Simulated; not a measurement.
Reaction (formal exchange of groups at a Ge–B bond): `C[B]([GeH3])[AlH][F]` + `CBF` → `FB[CH2][GeH3]` + `C[BH][AlH][F]`

Isolated molecules relaxed with PBE0-D4/def2-TZVP; ΔE leaves out vibrations. CBS: MP2 limit from def2 TZ/QZ plus the TZ coupled-cluster correction, frozen cores. This one scheme is used for every species. DFT in def2-TZVPP. For Ge outer-core shells are correlated without core-valence functions, which leaves a few kJ/mol of doubt a bond. Scalar relativity is left out up to krypton. Each species was taken in one conformer, which may not be the lowest.

| level | ΔE (kJ/mol) | difference from CCSD(T)/CBS |
| --- | --- | --- |
| revPBE-D4 | 11.6 | 7.3 |
| BLYP-D4 | 9.2 | 4.9 |
| PBE0-D4 | 9.6 | 5.3 |
| CAM-B3LYP-D4 | 4.0 | -0.3 |
| PBE | 12.2 | 7.9 |
| revPBE | 11.5 | 7.2 |
| r2SCAN | 8.8 | 4.5 |
| CAM-B3LYP | 2.5 | -1.8 |
| LC-ωPBE | 5.0 | 0.7 |
| RPA@PBE/def2-TZVPP | 0.0 | -4.3 |
| HF/def2-SVP | -2.8 | -7.1 |
| MP2/def2-SVP | 1.1 | -3.2 |
| HF/def2-TZVPP | -6.1 | -10.4 |
| MP2/def2-QZVPP | -0.6 | -4.9 |
| SCS-MP2/def2-QZVPP | -2.5 | -6.8 |
| HF/CBS(def2) | -6.8 | -11.1 |
| CCSD(T)/CBS | 4.3 | 0 |

**Question.** What do rigid-rotor, harmonic-oscillator terms from PBE0-D4/def2-TZVP frequencies (298.15 K, 1 bar) make of the CCSD(T)/CBS value? (An estimate is asked.)

**Answer.** The program gave: ΔZPE = -0.7 kJ/mol, ΔH = +1.4 kJ/mol, ΔS = -16 J/(mol·K), ΔG = +6.2 kJ/mol. Modes under 50 cm⁻¹ make the entropy rough.

Largest T1 diagnostic among the species: 0.013.

From BLYP to BHLYP (50 % exact exchange), in def2-TZVPP and without D4, ΔE moves by −7.0 kJ/mol. In def2-TZVPP, CCSD(T) changes the Hartree–Fock value by +8.5 kJ/mol (the triples alone add +1.1 kJ/mol) and MP2 changes it by +4.6 kJ/mol.

CCSD(T)/CBS has its own doubt, a few kJ/mol and more with outer-core shells, so smaller differences from it don't rank the levels.

Wall times of runs on species here (7 to 12 atoms): revPBE-D4/def2-TZVPP single point (4 runs), 1.1 to 3.4 s each; LC-wPBE/def2-TZVPP single point (4 runs), 1.9 to 4.4 s each; CAM-B3LYP-D4/def2-TZVPP single point (4 runs), 1.5 to 7 s each; CCSD(T)/def2-SVP single point (4 runs), 1.3 to 15 s each; PBE0-D4/def2-TZVP relaxation (4 runs), 18 to 54 s each; PBE0-D4/def2-TZVP vibrational analysis (4 runs), 48 s to 4.2 min each. They ran on 2 to 4 threads of various AMD EPYC and Arm Neoverse processors. The hosts were shared, so the times are rough. The program was a development build.
